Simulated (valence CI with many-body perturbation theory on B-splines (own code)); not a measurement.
Level structure of Cm¹⁵⁺

Calculated by valence CI with perturbative core correlation (CI+MBPT): three valence electrons over a frozen Dirac-Fock core [Xe] 4f14 5d10, a basis of 7 s, 7 p, 7 d, 7 f, 4 g, 2 h functions for each j, with the one-electron correlation potential Σ1 (screened to all orders), the two-electron term Σ2, the three-electron term Σ3, Breit, model QED; selected single and double excitations, second order for the rest, scaled by the run's own slope (own B-spline code, finite nucleus).

No measured levels were compared; by estimate terms of the open shell hold to a few per cent of their energy, and close levels can change places; configurations with another count of f electrons can be misplaced by thousands of cm⁻¹. The lowest computed level is not the ground level that NIST lists (2F°5/2, for many ions itself from theory).

Levels 91 to 135 of 203, with energies above the lowest level, (6s^2 6p1/2) J=1/2. "Leading %" is the weight of the configuration and term that name the level; weights of strongly mixed levels are sums over their largest components and can fall short. In the jj column 3d3/2^4 stands for four electrons in 3d with j = 3/2. Lifetimes count E1, E2, E3, M1 and M2 decay at the calculated energies, and are blank where another channel may lead or the interval is too uncertain; long ones can be off by a factor of two.

| No. | Configuration | Term | J | E (cm⁻¹) | Leading % | Leading jj | Lifetime |
| --- | --- | --- | --- | --- | --- | --- | --- |
| 91 | 5f3 | 4G° | 5/2 | 561850 | 49 | 5f5/2^2 5f7/2 (72 %) | 2.17 ns |
| 92 | 5f3 | 4I° | 15/2 | 562210 | 69 | 5f5/2 5f7/2^2 (45 %) | 120 ns |
| 93 | 5f3 | 4F° | 7/2 | 562650 | 44 | 5f5/2^2 5f7/2 (88 %) | 1.89 ns |
| 94 | 5f3 | 4G° | 7/2 | 566620 | 69 | 5f5/2^2 5f7/2 (83 %) | 3.40 ns |
| 95 | 5f3 | 2P° | 1/2 | 568790 | 61 | 5f5/2^2 5f7/2 (61 %) | 792 ps |
| 96 | 5f3 | 4S° | 3/2 | 568970 | 23 | 5f5/2^2 5f7/2 (56 %) | 458 ps |
| 97 | 5f3 | 4F° | 9/2 | 571280 | 60 | 5f5/2 5f7/2^2 (68 %) | 2.92 ns |
| 98 | 5f3 | 2H° | 11/2 | 572570 | 60 | 5f5/2 5f7/2^2 (64 %) | 1.65 ns |
| 99 | 5f3 | 2K° | 13/2 | 573020 | 81 | 5f5/2 5f7/2^2 (46 %) | 1.41 ns |
| 100 | 5f3 | 4S° | 3/2 | 574290 | 41 | 5f5/2^2 5f7/2 (44 %) | 953 ps |
| 101 | 5f3 | 2G° | 7/2 | 575530 | 51 | 5f5/2 5f7/2^2 (91 %) | 5.24 ns |
| 102 | 5f3 | 4G° | 9/2 | 576350 | 72 | 5f5/2 5f7/2^2 (78 %) | 4.40 ns |
| 103 | 5f3 | 2L° | 15/2 | 576850 | 50 | 5f5/2^2 5f7/2 (56 %) | 128 ns |
| 104 | 5f3 | 4D° | 5/2 | 578870 | 50 | 5f5/2^2 5f7/2 (70 %) | 795 ps |
| 105 | 5f3 | 2H° | 11/2 | 581480 | 60 | 5f5/2^2 5f7/2 (51 %) | 2.74 ns |
| 106 | 6s2 6d | 2D | 5/2 | 581490 | 34 | 6s 6p3/2^2 (60 %) | 10.4 ps |
| 107 | 5f3 | 4D° | 1/2 | 582630 | 70 | 5f5/2^2 5f7/2 (37 %) | 588 ps |
| 108 | 5f3 | 2D° | 3/2 | 584500 | 34 | 5f5/2 5f7/2^2 (48 %) | 742 ps |
| 109 | 5f3 | 2D° | 5/2 | 585070 | 72 | 5f5/2 5f7/2^2 (78 %) | 948 ps |
| 110 | 5f3 | 2I° | 11/2 | 586580 | 53 | 5f5/2 5f7/2^2 (74 %) | 2.41 ns |
| 111 | 5f3 | 2H° | 9/2 | 586900 | 52 | 5f5/2 5f7/2^2 (45 %) | 3.86 ns |
| 112 | 5f3 | 2D° | 3/2 | 590600 | 48 | 5f5/2 5f7/2^2 (73 %) | 1.95 ns |
| 113 | 5f3 | 4D° | 7/2 | 590960 | 90 | 5f5/2 5f7/2^2 (67 %) | 1.72 ns |
| 114 | 5f3 | 2I° | 13/2 | 591820 | 91 | 5f5/2 5f7/2^2 (88 %) | 1.82 ns |
| 115 | 5f3 | 2K° | 15/2 | 592520 | 48 | 5f7/2^3 (55 %) | 49.8 ns |
| 116 | 5f3 | 2L° | 17/2 | 592790 | 100 | 5f5/2 5f7/2^2 (100 %) | 19.6 ms |
| 117 | 5f3 | 2H° | 9/2 | 593760 | 43 | 5f7/2^3 (65 %) | 4.06 ns |
| 118 | 5f3 | 2F° | 5/2 | 597660 | 44 | 5f5/2 5f7/2^2 (84 %) | 1.62 ns |
| 119 | 5f2 6p | 2P° | 1/2 | 598710 | 45 | 5f7/2^2 6p1/2 (51 %) | 234 ps |
| 120 | 5f3 | 2D° | 3/2 | 600610 | 53 | 5f7/2^3 (77 %) | 3.11 ns |
| 121 | 5f3 | 2H° | 11/2 | 602590 | 64 | 5f7/2^3 (72 %) | 4.22 ns |
| 122 | 6s 6p2 | 2S | 1/2 | 606260 | 70 | 6s 6p3/2^2 (97 %) | 20.5 ps |
| 123 | 5f3 | 2F° | 7/2 | 607510 | 85 | 5f5/2 5f7/2^2 (54 %) | 1.84 ns |
| 124 | 6s 6p2 | 2P | 3/2 | 607650 | 61 | 6s 6p3/2^2 (95 %) | 8.74 ps |
| 125 | 5f3 | 2D° | 5/2 | 610520 | 53 | 5f7/2^3 (72 %) | 1.60 ns |
| 126 | 5f3 | 2G° | 9/2 | 611560 | 87 | 5f5/2 5f7/2^2 (76 %) | 2.19 ns |
| 127 | 5f3 | 2G° | 7/2 | 612480 | 85 | 5f5/2 5f7/2^2 (46 %) | 1.13 ns |
| 128 | 6p3 | 2P° | 3/2 | 633210 | 38 | 6p1/2^2 6p3/2 (84 %) | 23.6 ps |
| 129 | 5f 6p2 | 2G° | 7/2 | 640670 | 41 | 5f5/2 6p1/2 6p3/2 (75 %) | 33.1 ps |
| 130 | 5f3 | 2F° | 7/2 | 641540 | 65 | 5f7/2^3 (39 %) | 121 ps |
| 131 | 5f 6p2 | 4G° | 5/2 | 642390 | 43 | 5f5/2 6p1/2 6p3/2 (94 %) | 21.0 ps |
| 132 | 5f3 | 2F° | 5/2 | 643150 | 94 | 5f5/2 5f7/2^2 (78 %) | 462 ps |
| 133 | 5f 6p2 | 4F° | 3/2 | 649650 | 60 | 5f5/2 6p1/2 6p3/2 (94 %) | 21.8 ps |
| 134 | 5f 6p2 | 2H° | 9/2 | 651470 | 41 | 5f5/2 6p1/2 6p3/2 (82 %) | 30.7 ps |
| 135 | 5f 6p2 | 2F° | 5/2 | 652210 | 57 | 5f5/2 6p1/2 6p3/2 (89 %) | 32.4 ps |

Where two levels of one J and parity lie close, their mixing, g and order are uncertain.

Time and hardware: the calculation behind this took 2.3 min on one thread of Intel Xeon at 2.3 GHz. The host was shared with other jobs.
